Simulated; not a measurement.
Reaction (isomerisation): `BC(C)C=O` → `B/C=C/CO`

Gas-phase electronic energies from the program, PBE0-D4/def2-TZVP geometries. CCSD(T)/CBS is the MP2 limit (def2-TZVPP, def2-QZVPP) plus CCSD(T) − MP2 in def2-TZVPP, frozen cores. DFT in def2-TZVPP. HSE06 is defined as in plane-wave codes. One conformer a species, not always the lowest.

`BC(C)C=O`:

Cartesian coordinates in Å:
```
B 0.033 -1.275 0.177
C 0.059 0.056 -0.634
C -0.979 0.362 0.457
C 1.289 0.871 -0.548
O 1.621 1.529 0.405
H -0.710 -2.146 -0.164
H 0.801 -1.420 1.079
H -0.350 0.005 -1.639
H -1.974 0.519 0.049
H -1.102 -0.500 1.179
H -0.623 1.176 1.086
H 1.935 0.822 -1.449
```

`B/C=C/CO`:

```xyz
12

B     1.246   -1.915   -0.522
C     0.028   -1.024   -0.266
C     0.172    0.205    0.257
C    -0.937    1.146    0.584
O    -0.671    2.460    0.140
H     2.340   -1.474   -0.310
H     1.135   -3.036   -0.926
H    -0.987   -1.362   -0.477
H     1.172    0.581    0.471
H    -1.889    0.765    0.191
H    -1.038    1.216    1.672
H    -0.571    2.439   -0.815
```

```json
{"level": "LDA (SPW92)", "ΔE (kJ/mol)": "60.2", "difference from CCSD(T)/CBS": "31.5"}
{"level": "BLYP-D4", "ΔE (kJ/mol)": "29.4", "difference from CCSD(T)/CBS": "0.7"}
{"level": "r2SCAN-D4", "ΔE (kJ/mol)": "44.3", "difference from CCSD(T)/CBS": "15.6"}
{"level": "PBE0-D4", "ΔE (kJ/mol)": "43.4", "difference from CCSD(T)/CBS": "14.7"}
{"level": "HSE06-D4", "ΔE (kJ/mol)": "42.9", "difference from CCSD(T)/CBS": "14.2"}
{"level": "r2SCAN0", "ΔE (kJ/mol)": "39.8", "difference from CCSD(T)/CBS": "11.1"}
{"level": "HSE06", "ΔE (kJ/mol)": "41.2", "difference from CCSD(T)/CBS": "12.5"}
{"level": "CAM-B3LYP", "ΔE (kJ/mol)": "27.6", "difference from CCSD(T)/CBS": "-1.1"}
{"level": "CCSD(T)/def2-TZVPP", "ΔE (kJ/mol)": "32.1", "difference from CCSD(T)/CBS": "3.4"}
{"level": "HF/CBS(def2)", "ΔE (kJ/mol)": "-0.7", "difference from CCSD(T)/CBS": "-29.4"}
{"level": "CCSD(T)/CBS", "ΔE (kJ/mol)": "28.7", "difference from CCSD(T)/CBS": "0"}
```

Largest T1 diagnostic among the species: 0.014.

The D4 term adds +3.9 kJ/mol with B3LYP and +1.9 kJ/mol with PBE0; it sums over pairs of atoms, weighted by their polarisabilities, and B3LYP, whose exchange is more repulsive, gets the larger term. Leaving LDA and LC-ωPBE aside and taking each functional with its dispersion term where it has one, the values, not all of them listed here, spread over 30.1 kJ/mol, from BHLYP-D4 to revPBE-D4. LDA lies +13.9 kJ/mol from PBE without D4. From BLYP to BHLYP (50 % exact exchange), in def2-TZVPP and without D4, ΔE moves by −7.0 kJ/mol.

CCSD(T)/CBS has its own doubt, a few kJ/mol and more with outer-core shells, so smaller differences from it don't rank the levels.

B3LYP here is the variant with VWN-RPA as its local correlation; programs differ in this.

Wall times of runs on species here (12 atoms): revPBE-D4/def2-TZVPP single point (2 runs), 1.4 to 2 s each; PBE-D4/def2-TZVPP single point (2 runs), 1.8 to 2.5 s each; PBE0-D4/def2-TZVPP single point (2 runs), 2 to 2.6 s each; r2SCAN-D4/def2-TZVPP single point (2 runs), 3.4 to 4.9 s each; PBE0-D4/def2-TZVP relaxation (2 runs), 31 to 34 s each; CCSD(T)/def2-TZVPP single point (2 runs), 1.9 to 2.5 min each. They ran on 4 threads of Arm Neoverse V1 (where recorded). Some hosts were shared, so the times are rough. The program was a development build.
